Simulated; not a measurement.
The americium ion Am12+, 83 electrons, occupied as [Hg] 5f1 6p2. All-electron calculation, scalar-relativistic Kohn-Sham, PBE, spin-unpolarised, spherical densities, finite nucleus; Fermi nuclear charge, rms radius 5.9048 fm. Program: a radial shooting solver on a logarithmic mesh with Libxc functionals.

Normalised radial functions P(r) = r R(r), r in bohr:

```
   r/bohr * 4f, o 5s, + 5d (the largest magnitude, 1.75, reaches the edge; | marks zero, & curves that meet)
 0.001499                             &  o
 0.002346                             &   o
 0.003672                             &    o
 0.005747                             &    o
 0.008995                             &  o
  0.01408                             &
  0.02204                         o   *+
  0.03449                      o      |* +
  0.05398                           o | *   +
  0.08449                             |     * &
   0.1312                             |  +   o       *
   0.2053                  o +        |                        *
   0.3214                    +  o     |                          *
    0.503                             |          +    *    o
   0.7873                             |   *             o +
    1.232                             *  o     +
    1.929                             &+
    3.019                             &
    4.725                             &
```

4f: eigenvalue -646.76 eV, 0 radial nodes, <r> = 0.333 bohr, 90 % of the charge inside 0.513 bohr. 5s: eigenvalue -553.84 eV, 4 radial nodes at r = 0.0145, 0.0603, 0.156, 0.354 bohr, <r> = 0.622 bohr, 90 % of the charge inside 0.875 bohr. 5d: eigenvalue -307.07 eV, 2 radial nodes at r = 0.149, 0.404 bohr, <r> = 0.793 bohr, 90 % of the charge inside 1.14 bohr.

The run behind this took 0.25 s on one thread (processor not recorded).
